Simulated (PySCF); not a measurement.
All of these have the formula C4H7B. Computed, not measured: TDDFT PBE0/def2-SVPD, vertical, gas phase, core orbitals frozen in the response in PySCF 2.14.0, density-fitted response routines. Geometries: PBE0-D3(BJ)/def2-SVP; one conformer of each isolated species. Triplets are in the Tamm–Dancoff approximation.

A. `B[C@H]1[C@H]2C[C@@H]12`
B. `C(C)#CBC`
C. `C1([C@@H](C1)B)=C`
D. `B/C=C\C=C`

Lowest singlet levels (six at most, fewer where fewer were computed) with oscillator strengths:

1. 280 nm (f 0.000); 212 nm (f 0.000); 186 nm (f 0.024); 181 nm (f 0.002); 177 nm (f 0.195); 171 nm (f 0.010); T1 3.99 eV
2. 272 nm (f 0.458); 256 nm (f 0.000); 238 nm (f 0.002); 197 nm (f 0.154); 183 nm (f 0.000); 180 nm (f 0.137); T1 2.56 eV
3. 234 nm (f 0.050); 215 nm (f 0.000); 204 nm (f 0.041); 184 nm (f 0.013); 182 nm (f 0.056); 172 nm (f 0.307); T1 4.15 eV
4. 311 nm (f 0.000); 228 nm (f 0.138); 202 nm (f 0.003); 184 nm (f 0.006); 183 nm (f 0.030); 176 nm (f 0.000); T1 3.65 eV

Question: Match each spectrum to its molecule.

Answer: 1 = A, 2 = D, 3 = C, 4 = B.
- A: S1 at 4.43 eV, HOMO→LUMO (98%); Löwdin shares by element: HOMO carbon 76% (atoms not listed hold the other 24%); LUMO boron 53%, hydrogen 20% or more, carbon 12% or more (atoms not listed hold the other 15%); HOMO -7.13 and LUMO -1.24 eV; point group Cs, 2 of its 6 listed states under f = 0.0005.
- B: S1 at 3.98 eV, HOMO→LUMO (99%); Löwdin shares by element: HOMO carbon 76% or more, boron 8% (atoms not listed hold the other 16%); LUMO carbon 45% or more, boron 37% (atoms not listed hold the other 18%); HOMO -7.32 and LUMO -1.57 eV.
- C: S1 at 5.30 eV, HOMO→LUMO (91%); Löwdin shares by element: HOMO carbon 79% or more, boron 5% (atoms not listed hold the other 16%); LUMO boron 46%, hydrogen 18% or more, carbon 12% or more (atoms not listed hold the other 25%); HOMO -7.68 and LUMO -1.21 eV.
- D: S1 at 4.57 eV, HOMO→LUMO (95%); Löwdin shares by element: HOMO carbon 84% (atoms not listed hold the other 16%); LUMO carbon 53% or more, boron 27% (atoms not listed hold the other 20%); HOMO -7.30 and LUMO -2.40 eV; point group Cs, 2 of its 6 listed states under f = 0.0005.
A and D have S1 within 0.15 eV of each other; their strongest listed levels stand at 7.00 eV (f 0.195) and 4.57 eV (f 0.458).

Run times: 4 timed runs behind this (TDDFT PBE0/def2-SVPD; inputs of 12 atoms) took 34 to 94 s of wall time each, on one thread of Arm Neoverse N1 (where recorded). Some hosts were shared with other jobs, which can slow a run.
